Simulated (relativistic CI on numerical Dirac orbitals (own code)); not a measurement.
Computed by Dirac-Coulomb-Breit CI, orbitals from a KLI potential per configuration, a model potential for QED, unscaled Slater integrals (own radial code, finite nucleus).

Configurations in the expansion (outside the closed core [Kr] 4d10 4f14): 5s2.5p6.5d, 5s2.5p6.5f, 5s2.5p5.5d2, 5s2.5p6.5g, 5s2.5p6.6s, 5s2.5p5.5d.5f, 5s.5p6.5d2, 5s2.5p5.5d.5g, 5s2.5p6.6p, 5s.5p6.5d.5f, 5s2.5p5.5d.6s, 5s2.5p6.6d, 5s.5p6.5d.5g, 5s2.5p6.6f, 5s2.5p5.5d.6p, 5s2.5p6.7s, 5s2.5p6.6g, 5s2.5p6.7p, 5s.5p6.5f.6s, 5s2.5p5.5d.6d, 5p6.5d3, 5p5.5d4, 5p5.5d3.5f, 5p6.5d.5f2, 5p6.5f3, 5p5.5d2.5f2, 5p6.5f2.5g, 5p6.5f2.6s, 5p5.5d.5f3, 5s.5p6.5f2, 5s.5p5.5f3. Double excitations out of closed p, d and f shells are left out; levels of such configurations are missing from the list, as are those of other unlisted configurations, and high levels can miss mixing partners. These lack a partner that the ground configuration has and come out too high: 5s2.5p5.5d.5g, 5s2.5p5.5d.6s, 5s2.5p5.5d.6p, 5s2.5p5.5d.6d, 5s2.5p6.6p.

At this charge energies of transitions that change n are usually good to better than 1 %, and those within a shell (Δn = 0) to a few per cent.

Outline of the computed level scheme of Og L. Lowest level of each configuration: 5s2.5p6.5d 2D_3/2 at 0.000 eV; 5s2.5p5.5d2 4D°_3/2 at 184.307 eV; 5s2.5p6.5f 2F°_5/2 at 307.221 eV; 5s2.5p6.6s 2S_1/2 at 407.838 eV; 5s2.5p5.5d.5f 4G_5/2 at 470.791 eV; 5s2.5p6.6p 2P°_1/2 at 472.876 eV.

Some strong electric-dipole decays among the lowest 45 levels: 5s2.5p6.6p 2P°_1/2 → 5s2.5p6.5d 2D_3/2 (5.8e+12 s⁻¹); 5s2.5p6.5f 2F°_5/2 → 5s2.5p6.5d 2D_3/2 (5.4e+12 s⁻¹); 5s2.5p5.5d2 2D°_5/2 → 5s2.5p6.5d 2D_5/2 (4.3e+12 s⁻¹); 5s2.5p6.5f 2F°_7/2 → 5s2.5p6.5d 2D_5/2 (3.4e+12 s⁻¹); 5s2.5p5.5d2 2P°_1/2 → 5s2.5p6.5d 2D_3/2 (3.4e+12 s⁻¹); 5s2.5p5.5d2 2D°_3/2 → 5s2.5p6.5d 2D_3/2 (3.1e+12 s⁻¹); 5s2.5p5.5d2 2P°_3/2 → 5s2.5p6.5d 2D_5/2 (3.1e+12 s⁻¹); 5s2.5p5.5d.5f 4F_3/2 → 5s2.5p5.5d2 4D°_1/2 (2.9e+12 s⁻¹).

LS names give the leading component of a level, which can be under half, so a name can repeat, a term be missing and a line seem to break the LS rules.

The calculation behind this took 15 s on one thread of Arm Neoverse V1. The host was shared with other jobs.
